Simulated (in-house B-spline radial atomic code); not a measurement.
No77+: [He] 2s2 (2p1/2)2 (2p3/2)3 3s2 (3p1/2)1 (3p3/2)4 3d9 (with a hole in an inner shell)

Level of theory: Dirac-Hartree-Fock, average of the jj configuration, Fermi nucleus of rms radius 5.89892 fm; calculated with an all-electron radial atomic-structure program (B-spline basis).

Effective charges: Z_r = [3n² - l(l+1)]/(2<r>) from the radius, Z_e = n√(-2ε) from the energy, and Slater's rules. Values are occupation-weighted means over j. An effective charge above Z reflects the relativistic contraction of the inner shells.

```tsv
shell	electrons	ε (eV)	<r> (bohr)	Z_r	Z_e	Slater
1s	2	-156920	0.01161	129.19	107.39	101.70
2s	2	-35583	0.0475	126.31	102.28	98.20
2p	5	-30778	0.04477	111.68	95.12	98.20
3s	2	-13259	0.1213	111.27	93.65	91.95
3p	5	-11534	0.1274	98.15	87.35	91.95
3d	9	-10453	0.1149	91.36	83.15	83.20
```

The least bound orbital is 3d5/2 at -10320 eV, while the most diffuse is 3p3/2 (<r> = 0.131 bohr against 0.1171 bohr): energy order and size order differ. The part-filled 2p shell lies below the filled 3s shell in orbital energy.

For the 1s electron the small component carries 16.3 % of the norm, the zero-frequency Breit interaction raises the level by 703.9 eV, self-energy by 541.7 eV, and vacuum polarisation lowers it by 159.4 eV.

Cost: the calculation behind this took 0.33 s (wall time) on one thread (processor not recorded).
